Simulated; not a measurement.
Q: These are the eigenvalues of the occupied orbitals of an atom or ion with whole-number occupations (eV). Calculated with a radial shooting solver on a logarithmic mesh with Libxc functionals: scalar-relativistic Kohn-Sham, LDA (Slater exchange, Perdew-Wang correlation), spin-polarised, spherical densities, point nucleus.

1s up: -185465.2
1s down: -185465.2
2s up: -38519.91
2s down: -38519.46
2p up: -29447.96
2p down: -29447.52
3s up: -11245.14
3s down: -11244.86
3p up: -8820.230
3p down: -8819.948
3d up: -7337.083
3d down: -7336.697
4s up: -4093.327
4s down: -4092.863
4p up: -3300.611
4p down: -3300.142
4d up: -2731.938
4d down: -2731.391
4f up: -2203.825
4f down: -2203.298
5s up: -1917.295
5s down: -1915.478
5p up: -1624.543
5p down: -1622.455
5d up: -1391.684
6s up: -1110.405
6s down: -1109.196

Which element is it, and in what charge state? The configuration may be excited. Open shells, if any, are filled with parallel spins first.

A: Z = 110, darmstadtium, charge +39: Ds39+ in [Xe] 4f14 5d1 6s2. The list shows which subshells hold electrons but not how many an open one holds; the 1s level, -6815.7 hartree, gives Z - s = 116.8 by -(Z - s)^2/2, which with screening and relativity narrows Z to a few neighbours, and the depths of the outer levels then fix element, charge and occupations together.

The run behind this needed 0.25 s of wall time on one thread (processor not recorded).
